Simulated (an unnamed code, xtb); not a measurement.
**Relative energy of two isomers of C4H6ClNSi**

Structure I: `NC1=C[Si@@H](Cl)C=C1`, a singlet. Structure II: `NC1=CC=C[Si@@H]1Cl`, a singlet. Both are isolated molecules in the gas phase, relaxed with PBE0-D3(BJ)/def2-SVP; the shapes shown needn't be the lowest conformers.

I (Å):

```yaml
atoms:
  - { symbol: C, position_ang: [-0.7533, -0.8649, -0.2610] }
  - { symbol: C, position_ang: [-0.2703, -1.5633, 0.8081] }
  - { symbol: C, position_ang: [-1.6721, 0.6898, 1.3515] }
  - { symbol: C, position_ang: [-1.5273, 0.3760, 0.0545] }
  - { symbol: Cl, position_ang: [0.7318, 0.0847, 3.4971] }
  - { symbol: N, position_ang: [-0.6385, -1.1917, -1.5771] }
  - { symbol: Si, position_ang: [-0.8095, -0.6716, 2.3159] }
  - { symbol: H, position_ang: [-0.8374, -0.4949, -2.2802] }
  - { symbol: H, position_ang: [-0.0098, -1.9344, -1.8475] }
  - { symbol: H, position_ang: [0.3115, -2.4790, 0.6968] }
  - { symbol: H, position_ang: [-1.7010, -1.3965, 3.2655] }
  - { symbol: H, position_ang: [-2.2124, 1.5765, 1.6875] }
  - { symbol: H, position_ang: [-1.9383, 0.9694, -0.7720] }
```

II (Å):

```xyz
13

C    -0.2141   -0.7573    0.0811
C    -0.1166    0.4700    0.6668
C    -1.3015    0.9127    1.4110
C    -2.3917    0.1075    1.4901
Cl   -1.8979   -3.2086    1.3989
N     0.7102   -1.4059   -0.6726
Si   -1.9764   -1.3561    0.4542
H     0.6171   -2.4046   -0.7973
H     1.6609   -1.0574   -0.6932
H     0.7785    1.0982    0.6214
H    -1.2728    1.8960    1.8963
H    -3.2999    0.3804    2.0266
H    -2.7868   -1.5631   -0.7790
```

Energies in hartree; the thermal terms are from GFN2-xTB frequencies at re-optimised GFN2-xTB minima (ideal gas, soft modes damped towards free rotors, one conformer each, 298.15 K, 1 atm) and include the zero-point energy:

|  | I | II |
| --- | --- | --- |
| E, CCSD(T)/def2-SVP | −958.487350 | −958.479756 |
| E, MP2/def2-SVP | −958.393041 | −958.385335 |
| E, MP2/def2-TZVPP | −959.123982 | −959.115305 |
| zero-point energy | 0.089630 | 0.089635 |
| H(298 K) − E | 0.098453 | 0.098516 |
| G(298 K) − E | 0.057056 | 0.056980 |

**Question.** Correct the CCSD(T) difference for the basis set by the MP2 change, then work out ΔE, ΔE₀, ΔH and ΔG for I → II in kcal/mol (1 Eh = 627.51 kcal/mol) and the equilibrium ratio [II]/[I].

**Answer.** 1. Differences II − I: CCSD(T) +0.007594, MP2 in the small set +0.007706, MP2 in the large set +0.008677 Eh.
2. ΔE = +0.007594 + (+0.008677 − (+0.007706)) = +0.008565 Eh = +5.37 kcal/mol.
3. ΔE₀ = ΔE + ΔZPE = +0.008565 + (+0.000005) Eh = +5.38 kcal/mol.
4. ΔH = ΔE + (+0.000063) Eh = +5.41 kcal/mol.
5. ΔG = ΔE + (−0.000076) Eh = +5.33 kcal/mol, so ΔS = (ΔH − ΔG)/T = +1.2 J/(mol K).
6. kT = 0.9442 mEh, so K = [II]/[I] = exp(−ΔG/kT) = exp(−8.99) ≈ 1.2 × 10^−4.

Structure I is favoured at this temperature. An error of 1 kcal/mol in ΔG would change K by a factor of 5.4. Mirror images and further conformers aren't counted.

As drawn, both hold the same kinds of bond in the same numbers.

Other levels gave ΔE = +1.8 (GFN2-xTB); +2.6 (HF/STO-3G, GFN2-xTB geometries); +3.6 (r2SCAN-D4/def2-SVP, GFN2-xTB geometries); +3.5 (PBE0-D3(BJ)/def2-SVP); +5.9 (HF/def2-SVP); +4.8 (MP2/def2-SVP); +4.8 (CCSD(T)/def2-SVP) kcal/mol. The correlated steps freeze 15 core orbitals. Programs: unnamed code, xtb 6.7.1.

Wall times with 13 atoms in the input: unnamed code (10 runs), 0.26 to 33 s each. They ran on 2 threads of Intel Xeon 6975P-C (Granite Rapids). Each time covers all that its run computed. The hosts were shared, so the times are rough. The unnamed code was a development build.
